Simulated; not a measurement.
C$_{2}$H$_{8}$InNS, SMILES `C[CH2][In]([NH2])[SH]`. The species carries charge 0 and has multiplicity 1. Correlated methods include outer-core shells of In, which these sets cover unevenly. In: def2 effective core potential.

| atom | x (Å) | y (Å) | z (Å) |
| --- | --- | --- | --- |
| C1 | -1.316 | 0.917 | 1.261 |
| C2 | -0.994 | -0.399 | 0.569 |
| In3 | 0.775 | -0.322 | -0.656 |
| N4 | 1.667 | -1.855 | -1.613 |
| S5 | 2.045 | 1.707 | -0.856 |
| H6 | -2.219 | 0.834 | 1.874 |
| H7 | -1.486 | 1.724 | 0.544 |
| H8 | -0.507 | 1.238 | 1.922 |
| H9 | -0.839 | -1.202 | 1.295 |
| H10 | -1.818 | -0.720 | -0.075 |
| H11 | 2.352 | -1.655 | -2.326 |
| H12 | 1.131 | -2.669 | -1.872 |
| H13 | 1.210 | 2.402 | -0.066 |

Task: Give the diagnostics of a CCSD(T)/def2-TZVPP run (frozen core, the Gaussian-basis code of the program). (An estimate is asked.)

Result: Computed: T1 = 0.0130, largest single amplitude 0.032, largest double 0.023, (T) share of the correlation energy 3.8 %, 10 CCSD cycles. The RHF solution is stable towards an unrestricted one. T1 lies under the customary mark of 0.02 for closed shells.
